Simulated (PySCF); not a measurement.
B3LYP has the VWN-RPA correlation part, as in Gaussian. 

All values below come from B3LYP-D3(BJ)/def2-TZVP (PySCF).

```python
import json, numpy as np
from pyscf import gto, dft
from fastk import lowrank_exchange
atoms = """
C     -1.999820     0.125239    -0.591506
C     -0.891953    -0.104343     0.080240
C     -0.164999    -0.015126     1.348535
C      0.494430    -0.568207     0.075058
C      1.573578     0.223291    -0.626924
H     -2.870119     0.561928    -0.114885
H     -2.080806    -0.117026    -1.645077
H     -0.407440    -0.711348     2.143691
H      0.156823     0.962418     1.693000
H      0.641330    -1.644808     0.066247
H      1.361710     1.292766    -0.573439
H      1.636209    -0.050564    -1.682407
H      2.551057     0.045778    -0.172530
"""
def scf(charge, spin, dm0=None):
    mol = gto.M(atom=atoms, basis='def2-tzvp', ecp={}, charge=charge, spin=spin, verbose=4, max_memory=1680)
    mf = dft.KS(mol, xc='b3lyp').density_fit(auxbasis="def2-universal-jkfit")
    mf.disp = 'd3bj'
    mf.grids.level = 3
    mf.conv_tol = 1e-8
    mf.max_cycle = 60
    mf.kernel(dm0)
    if not mf.converged:
        mf = mf.newton().run(mf.mo_coeff, mf.mo_occ).undo_soscf()
    return mf
mf = scf(0, 0)
lowrank_exchange(mf)  # same exchange matrices as the stock routine, built faster for response steps
e, occ = np.ravel(mf.mo_energy), np.ravel(mf.mo_occ)
ev = 27.211386245988
occupied, empty = np.sort(e[occ > 0]) * ev, np.sort(e[occ == 0]) * ev
print("highest occupied levels (eV):", np.round(occupied[-6:], 3))
print("lowest empty levels (eV):", np.round(empty[:6], 3))
res = dict(converged=bool(mf.converged), energy=mf.e_tot, dispersion=float(mf.get_dispersion()) if mf.do_disp() else 0.0, nlc=bool(mf.do_nlc()), nao=mf.mol.nao, cycles=mf.cycles,
           occupied=occupied[-8:].tolist(), empty=empty[:8].tolist(), dipole=mf.dip_moment().tolist(), s2=float(mf.spin_square()[0]),
           mulliken=mf.mulliken_pop(verbose=3)[1].tolist(), meta_lowdin=mf.mulliken_meta(verbose=3)[1].tolist())
mf.grids = dft.gen_grid.Grids(mf.mol).set(level=1).build()  # coarser grid for the response steps
res["stable_to_uks"] = bool(mf.stability(internal=False, external=True, return_status=True)[3])
json.dump(res, open("result.json", "w"))
```

Output (fastk is a local helper that only speeds up exchange builds; the second block of atomic charges is the meta-Löwdin one):

```
nuclear repulsion = 164.295880939842
number of shells = 87
number of NR pGTOs = 294
number of NR cGTOs = 203
basis = def2-tzvp
ecp = {}

******** <class 'pyscf.df.df_jk.DFRKS'> ********
method = DFRKS
initial guess = minao
damping factor = 0
level_shift factor = 0
DIIS = <class 'pyscf.scf.diis.CDIIS'>
diis_start_cycle = 1
diis_space = 8
diis_damp = 0
SCF conv_tol = 1e-08
SCF conv_tol_grad = None
SCF max_cycles = 60
direct_scf = False
XC library pyscf.dft.libxc version 7.1.2
    S. Lehtola, C. Steigemann, M. J. T. Oliveira, and M. A. L. Marques,  SoftwareX 7, 1–5 (2018)
XC functionals = b3lyp
    P. J. Stephens, F. J. Devlin, C. F. Chabalowski, and M. J. Frisch,  J. Phys. Chem. 98, 11623 (1994)
radial grids:
    Treutler-Ahlrichs [JCP 102, 346 (1995); DOI:10.1063/1.469408] (M4) radial grids

becke partition: Becke, JCP 88, 2547 (1988); DOI:10.1063/1.454033
grids dens level: 3
symmetrized grids: False
small_rho_cutoff = 0
Initial guess from minao.
tot grids = 149056
******** <class 'pyscf.df.df.DF'> ********
auxbasis = def2-universal-jkfit
Calc dispersion correction with DFTD3.
Parameters: xc=b3lyp, version=d3bj, atm=False
init E= -195.887570593967
  HOMO = -0.311284412841655  LUMO = -0.0815634302017401  gap/eV = 6.25103
cycle= 1 E= -195.322701515148  delta_E= 0.565  |g|= 0.421  |ddm|= 2.61
  HOMO = -0.19373270141044  LUMO = 0.0445955990161077  gap/eV = 6.48524
cycle= 2 E= -195.309912709242  delta_E= 0.0128  |g|= 0.479  |ddm|= 0.96
  HOMO = -0.264496738236719  LUMO = -0.00480722032491698  gap/eV = 7.06651
cycle= 3 E= -195.371376967182  delta_E= -0.0615  |g|= 0.0443  |ddm|= 0.596
  HOMO = -0.262735764789758  LUMO = -0.00182481224982567  gap/eV = 7.09975
cycle= 4 E= -195.371416890739  delta_E= -3.99e-05  |g|= 0.042  |ddm|= 0.0652
  HOMO = -0.262689225524884  LUMO = -0.00240314300040012  gap/eV = 7.08275
cycle= 5 E= -195.371837938869  delta_E= -0.000421  |g|= 0.00691  |ddm|= 0.0302
  HOMO = -0.263004045051378  LUMO = -0.00252750317624972  gap/eV = 7.08793
cycle= 6 E= -195.371849403563  delta_E= -1.15e-05  |g|= 0.00212  |ddm|= 0.00805
  HOMO = -0.26290228422954  LUMO = -0.00248417804166934  gap/eV = 7.08634
cycle= 7 E= -195.371850459905  delta_E= -1.06e-06  |g|= 0.000395  |ddm|= 0.00189
  HOMO = -0.262908409920129  LUMO = -0.00248502405232287  gap/eV = 7.08648
cycle= 8 E= -195.371850497275  delta_E= -3.74e-08  |g|= 8.62e-05  |ddm|= 0.000612
  HOMO = -0.262910584665605  LUMO = -0.00248434107941264  gap/eV = 7.08656
cycle= 9 E= -195.371850499206  delta_E= -1.93e-09  |g|= 2.23e-05  |ddm|= 0.00016
  HOMO = -0.262906992577829  LUMO = -0.00248170281775728  gap/eV = 7.08653
Extra cycle  E= -195.371850499051  delta_E= 1.55e-10  |g|= 3.39e-05  |ddm|= 4.07e-05
converged SCF energy = -195.371850499051
highest occupied levels (eV): [-11.255 -10.761  -9.871  -8.116  -7.82   -7.154]
lowest empty levels (eV): [-0.068  1.226  2.006  2.173  2.223  2.666]
Calc dispersion correction with DFTD3.
Parameters: xc=b3lyp, version=d3bj, atm=False
Dipole moment(X, Y, Z, Debye):  0.49927, -0.10287,  0.12412
 ** Mulliken atomic charges  **
charge of    0C =     -0.29216
charge of    1C =      0.00647
charge of    2C =     -0.18779
charge of    3C =     -0.03844
charge of    4C =     -0.33644
charge of    5H =      0.11342
charge of    6H =      0.11241
charge of    7H =      0.10392
charge of    8H =      0.09911
charge of    9H =      0.09368
charge of   10H =      0.10738
charge of   11H =      0.11006
charge of   12H =      0.10839
 ** Mulliken atomic charges  **
charge of    0C =     -0.27994
charge of    1C =      0.01881
charge of    2C =     -0.25537
charge of    3C =     -0.09378
charge of    4C =     -0.32170
charge of    5H =      0.11974
charge of    6H =      0.11901
charge of    7H =      0.12373
charge of    8H =      0.12037
charge of    9H =      0.11570
charge of   10H =      0.11087
charge of   11H =      0.11267
charge of   12H =      0.10990
tot grids = 45680
rhf_real2complex: lowest eigs of H = [0.20836651 0.22763242 0.24468946]
<class 'pyscf.df.df_jk.DFRKS'> wavefunction is stable in the real -> complex stability analysis
rhf_external: lowest eigs of H = [0.1060536  0.20453485 0.23401517]
<class 'pyscf.df.df_jk.DFRKS'> wavefunction is stable in the RHF/RKS -> UHF/UKS stability analysis
```

Cost: about 60 core-seconds (a rough figure).
